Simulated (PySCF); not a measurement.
Compound: SnH2MeEt, C3H10Sn.
Bonds: Sn1–C4, Sn1–C8, C8–C9. Hydrogens: H2, H3 on Sn1; H5, H6, H7 on C4; H10, H11 on C8; H12, H13, H14 on C9.

Method used: PBE0-D3(BJ)/def2-SVP geometry optimisation, gas phase, def2 core potentials past Kr in PySCF.

(1) Give the optimised bond lengths and angles.

Results:

(1) 
```json
{"bond": "Sn1–H2, Sn1–H3", "length (Å)": "1.723"}
{"bond": "Sn1–C4", "length (Å)": "2.154"}
{"bond": "Sn1–C8", "length (Å)": "2.165"}
{"bond": "C4–H5, C4–H6, C4–H7", "length (Å)": "1.099"}
{"bond": "C8–C9", "length (Å)": "1.523"}
{"bond": "C8–H10, C8–H11", "length (Å)": "1.102"}
{"bond": "C9–H12, C9–H13, C9–H14", "length (Å)": "1.102"}
```

Bonds in one row agree within 0.01 Å and their mean is given. A selection of angles:
```json
{"angle": "H2–Sn1–H3", "degrees": "108.2"}
{"angle": "H2–Sn1–C4", "degrees": "109.6"}
{"angle": "H2–Sn1–C8", "degrees": "109.1"}
{"angle": "C4–Sn1–C8", "degrees": "111.0"}
{"angle": "Sn1–C4–H5", "degrees": "110.3"}
{"angle": "H5–C4–H6", "degrees": "108.8"}
{"angle": "Sn1–C8–C9", "degrees": "113.8"}
{"angle": "Sn1–C8–H10", "degrees": "107.2"}
{"angle": "C9–C8–H10", "degrees": "111.2"}
{"angle": "H10–C8–H11", "degrees": "106.4"}
{"angle": "C8–C9–H12", "degrees": "111.7"}
{"angle": "H12–C9–H13", "degrees": "107.1"}
```

Torsions: C4–Sn1–C8–C9 175° (antiperiplanar). The mirror-image conformer, all signs reversed, is as good.

Sn1 (tin bonded to 2 C and 2 H) is tetrahedral (angles from 108.2° to 111.0°).

Point group: near Cs, missed by 0.20 Å at most; the miss may be what the optimiser left on a soft mode. Not checked by PBE0-D3(BJ)/def2-SVP frequencies. The numbers are those of one conformer.

Time and hardware: the PBE0-D3(BJ)/def2-SVP geometry optimisation behind this (14 atoms in its input) took 29 s on one thread of Arm Neoverse V2, with a peak memory of 0.47 GiB. The host was shared with other jobs, which can slow a run.
